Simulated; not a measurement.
Am65+, 30 electrons, occupied as [Ar] 3d10 4s2 (the NIST ground configuration).

Calculated with a radial shooting solver on a logarithmic mesh with Libxc functionals: Dirac Kohn-Sham, PBE, spin-unpolarised, spherical densities, finite nucleus; Fermi nuclear charge, rms radius 5.9048 fm.

Energy parts (hartree):
| part | energy |
|---|---|
| total | -26736.5822 |
| kinetic | 34048.9735 |
| electron-nucleus | -64521.5012 |
| Hartree | 4080.2584 |
| exchange-correlation | -344.3130 |

Orbitals (lengths in bohr, moments of r in powers of bohr):
orbital	occ.	eigenvalue (hartree)	<r>	small-component weight
1s1/2	2	-4751.342	0.01302	1.37e-01
2s1/2	2	-1020.681	0.05367	3.27e-02
2p1/2	2	-992.5064	0.04322	3.29e-02
2p3/2	4	-826.4596	0.05380	2.75e-02
3s1/2	2	-365.0235	0.1376	1.17e-02
3p1/2	2	-352.4364	0.1287	1.16e-02
3p3/2	4	-312.0877	0.1463	1.01e-02
3d3/2	4	-292.8110	0.1255	9.96e-03
3d5/2	6	-284.6074	0.1307	9.59e-03
4s1/2	2	-181.5864	0.2713	5.47e-03

The highest occupied level is 4s1/2 at -4941.2 eV. For comparison, the ionisation energy in NIST's Atomic Spectra Database is 4960 eV (theoretical). In exact Kohn-Sham theory the highest level is minus the ionisation energy; the functional's error, spin-orbit coupling or QED terms that a run lacks, the filling of open shells and the uncertainty of a tabulated value can all part the two.

The calculation behind this took 0.06 s (wall time) on one thread (processor not recorded).
